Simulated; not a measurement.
Values are calculated unless marked as measured or tabulated.
No10+, configuration [Rn] 5f6. Level of theory: Dirac Kohn-Sham, relativistic LDA (MacDonald-Vosko exchange, VWN5 correlation), spin-unpolarised, spherical densities, finite nucleus; open shells fill j = l - 1/2 first; Fermi nuclear charge, rms radius 5.9 fm (estimated from 0.836 A^(1/3) + 0.57 fm) (a radial shooting solver on a logarithmic mesh with Libxc functionals).

Unscreened Slater integrals over Kohn-Sham orbitals (hartree). Large and small components are both included. Empty in this configuration: 5f7/2.

integral           value
F0(6p3/2,6p3/2)  0.68322
F2(6p3/2,6p3/2)  0.37780
F0(6p3/2,5f5/2)  0.79110
F2(6p3/2,5f5/2)  0.32943
G2(6p3/2,5f5/2)  0.15227
G4(6p3/2,5f5/2)  0.12508
F0(6p3/2,6p1/2)  0.72183
G2(6p3/2,6p1/2)  0.36359
F0(6p3/2,6s1/2)  0.73842
G1(6p3/2,6s1/2)  0.43536
F0(6p3/2,5f7/2)  0.78808
F2(6p3/2,5f7/2)  0.33286
G2(6p3/2,5f7/2)  0.15917
G4(6p3/2,5f7/2)  0.12976
F0(5f5/2,5f5/2)   1.0684
F2(5f5/2,5f5/2)  0.54949
F4(5f5/2,5f5/2)  0.36763
F0(5f5/2,6p1/2)  0.86843
G2(5f5/2,6p1/2)  0.23759
F0(5f5/2,6s1/2)  0.90562
G3(5f5/2,6s1/2)  0.23918
F0(5f5/2,5f7/2)   1.0593
F2(5f5/2,5f7/2)  0.54498
F4(5f5/2,5f7/2)  0.36456
G2(5f5/2,5f7/2)  0.54381
G4(5f5/2,5f7/2)  0.36391
G6(5f5/2,5f7/2)  0.27080
F0(6p1/2,6p1/2)  0.77289
F0(6p1/2,6s1/2)  0.79533
G1(6p1/2,6s1/2)  0.55449
F0(6p1/2,5f7/2)  0.86435
G4(6p1/2,5f7/2)  0.18951
F0(6s1/2,6s1/2)  0.82068
F0(6s1/2,5f7/2)  0.90094
G3(6s1/2,5f7/2)  0.24612
F0(5f7/2,5f7/2)   1.0506
F2(5f7/2,5f7/2)  0.54089
F4(5f7/2,5f7/2)  0.36189
F6(5f7/2,5f7/2)  0.26928

Cost: the calculation behind this needed 0.16 s on one thread (processor not recorded).
